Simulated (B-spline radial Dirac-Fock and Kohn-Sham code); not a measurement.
## Binding energies of Cf at several levels of theory

System: the free californium atom, [Rn] 5f10 7s2.

The density-functional columns are spherical, spin-unpolarised Dirac-Kohn-Sham results without Breit or QED terms: −ε is minus the orbital energy of the initial state and ΔSCF the difference of two total energies, and "half-occupied" is minus the orbital energy with half an electron removed (Slater transition state). The reference in the last column comes from multi-electron Dirac-Fock with separately optimised hole states, Breit and Lamb-shift corrections added in first order. All numbers are from a radial finite-basis atomic code, in eV; a selection of levels is shown. The Kohn-Sham columns are given as differences from the reference. For the 1s level of heavy atoms much of the gap between ΔSCF and the reference is the Breit and QED part, -921.6 eV here; for other levels the error of the functional can be larger.

```
level  PBE0 −ε − DF  PBE ΔSCF − DF  LDA −ε − DF  LDA ΔSCF − DF  LDA half-occupied − DF  Dirac-Fock
   1s        +384.8        +1026.1        +70.5         +925.7                  +927.3    134939.6
   2s         -72.8           -1.8       -181.9          -17.9                   -18.1     26023.8
2p1/2         -11.9         +131.6        -95.4         +123.1                  +122.8     25112.1
2p3/2         -76.9          +10.3       -153.6           +7.4                    +7.2     19909.9
   3s         -68.6          -68.8       -120.6          -73.1                   -73.3      6772.7
3p1/2         -49.2          -38.5        -92.6          -40.4                   -40.6      6358.6
3p3/2         -57.4          -52.9        -96.3          -53.4                   -53.5      5130.3
3d3/2         -38.8          -18.0        -70.7          -17.8                   -18.0      4490.3
3d5/2         -42.8          -24.8        -74.4          -24.5                   -24.7      4253.5
   4s         -43.7          -49.9        -71.3          -51.9                   -52.1      1825.2
4p1/2         -35.8          -39.0        -59.5          -39.9                   -40.1      1634.2
4p3/2         -36.2          -40.0        -57.9          -40.9                   -41.0      1301.1
4d3/2         -25.3          -24.9        -42.4          -25.0                   -25.1      1000.2
4d5/2         -25.5          -25.3        -42.1          -25.3                   -25.5       940.4
4f5/2          -9.6           -2.9        -20.4           -2.4                    -2.6       542.4
4f7/2         -10.1           -3.7        -20.8           -3.2                    -3.4       526.6
   5s         -16.1          -17.9        -26.5          -17.6                   -17.7       426.0
5p1/2         -12.0          -12.4        -20.6          -11.9                   -12.0       346.7
5p3/2         -13.5          -14.4        -22.3          -14.5                   -14.6       263.6
5d3/2          -6.3           -4.8        -12.0           -4.7                    -4.8       145.5
5d5/2          -6.5           -4.9        -12.1           -4.9                    -5.0       133.0
   5f          -1.9           +3.0         -2.6           +3.2                    +3.1        6.73
   6s          -4.9           -2.7         -8.1           -2.4                    -2.5       64.12
6p1/2          -2.2           +0.8         -4.2           +1.1                    +1.0       38.67
6p3/2          -2.1           +0.8         -3.8           +1.1                    +1.0       25.27
   7s          -0.7           +1.4         -1.0           +1.7                    +1.6        5.19
```

For the outermost level NIST gives 6.281878 eV (measured); the differences from it are PBE0 −ε -1.75, PBE ΔSCF +0.32, LDA −ε -2.10, LDA ΔSCF +0.58, LDA half-occupied +0.55, Dirac-Fock -1.09 eV.

Values without a named source are computed, but for edge energies of neutral atoms, which are taken from tables.
